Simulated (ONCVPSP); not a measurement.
## revPBE ONCV dataset for Ag, fully relativistic all-electron reference.

```
Element                 : silver (Ag)
Generator               : ONCVPSP 4.0.1
Type                    : optimised norm-conserving Vanderbilt (ONCV)
Functional              : revPBE
Relativity              : fully relativistic
Frozen core             : [Ar] 3d10
Valence charge          : 19
Reference configuration : 4s2 4p6 4d10 5s1
Partial waves           : 4s+5s: rc 1.45 bohr, ncon 4, nbas 7, qcut 7.5 1/bohr, 2 projectors; 4p: rc 1.35 bohr, ncon 4, nbas 9, qcut 12.3 1/bohr, 2 projectors, debl 2.2 Ha; 4d: rc 1.25 bohr, ncon 4, nbas 7, qcut 8.1 1/bohr, local
Local potential         : the d channel
Core correction         : Teter function, fcfact 1.75, rcfact 1.25
```

Open shells are filled in proportion to 2j + 1.

All-electron outer shells of the reference configuration (revPBE, scalar-relativistic, ld1.x):

```json
{"shell": "3d", "level (eV)": "-358.37", "outermost node (bohr)": "–", "outermost maximum (bohr)": "0.27"}
{"shell": "4s", "level (eV)": "-94.99", "outermost node (bohr)": "0.44", "outermost maximum (bohr)": "0.82"}
{"shell": "4p", "level (eV)": "-58.50", "outermost node (bohr)": "0.44", "outermost maximum (bohr)": "0.88"}
{"shell": "4d", "level (eV)": "-7.38", "outermost node (bohr)": "0.43", "outermost maximum (bohr)": "1.04"}
{"shell": "5s", "level (eV)": "-4.29", "outermost node (bohr)": "1.11", "outermost maximum (bohr)": "2.49"}
```

Calculated quality:

| Quantity | Value |
| --- | --- |
| Cutoffs needed | 43 Ha and 87 Ha (the cutoffs (Ha) at which the residual kinetic energy of the hardest occupied pseudo-wave falls to 1 and 0.1 mHa per electron) |
| Ghost test | no bound ghost flagged; GHOST(+) flagged for s at 319.4 eV |
| Largest excitation error | +1.9 meV (all-electron minus pseudo) for 4s2 4p6 4d8 5s0, out of 4 test configurations |
| rms error of d²Exc/dni dnj | 7.34 mHa without and 5.15 mHa with the model core |

The potential misses its own reference levels by up to 0.3 eV.

Generation and tests took about 4.1 s on one core of a shared server CPU.
